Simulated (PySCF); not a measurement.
Delta-SCF ions had no search for a lower state. Excitations are Tamm–Dancoff values on a coarser integration grid. The basis has no diffuse functions, so Rydberg states are missing or too high.

Z-matrix (Å, degrees):
```
C
N 1 1.3212
H 2 1.0165 1 122.02
H 2 1.0172 3 116.88 1 180.00
C 1 1.4190 2 121.35 3 -179.97
C 5 1.3749 1 119.74 2 179.93
H 5 1.0919 6 120.62 1 179.98
H 6 1.0937 5 118.38 7 -0.04
C 6 1.4394 8 118.34 5 179.97
C 9 1.3525 6 119.48 8 -179.97
H 9 1.0909 10 121.22 6 179.95
H 10 1.0928 9 121.34 11 -0.03
C 10 1.4904 12 116.97 9 179.99
H 13 1.1082 10 109.02 12 56.33
H 13 1.1083 14 104.03 10 116.13
```
Charge +1, spin multiplicity 1.

Problem. What is the computed vertical electron affinity (Delta-SCF), total energy, S1 oscillator strength, S1 excitation (TDA), T1 excitation (TDA), vertical ionisation energy (Delta-SCF), LUMO and brightest of the four lowest singlets (TDA) (CAM-B3LYP-D3(BJ)/def2-TZVP // B3LYP-D3(BJ)/def2-SVP (PySCF))?

Solution. 
```
Item                                               Result
-------------------------------------------  ------------
vertical electron affinity (Delta-SCF)            5.56 eV
total energy                                 -287.9009 Ha
S1 oscillator strength                              0.256
S1 excitation (TDA)                               4.11 eV
T1 excitation (TDA)                               2.26 eV
vertical ionisation energy (Delta-SCF)           13.63 eV
LUMO                                             -6.24 eV
brightest of the four lowest singlets (TDA)       4.11 eV
```
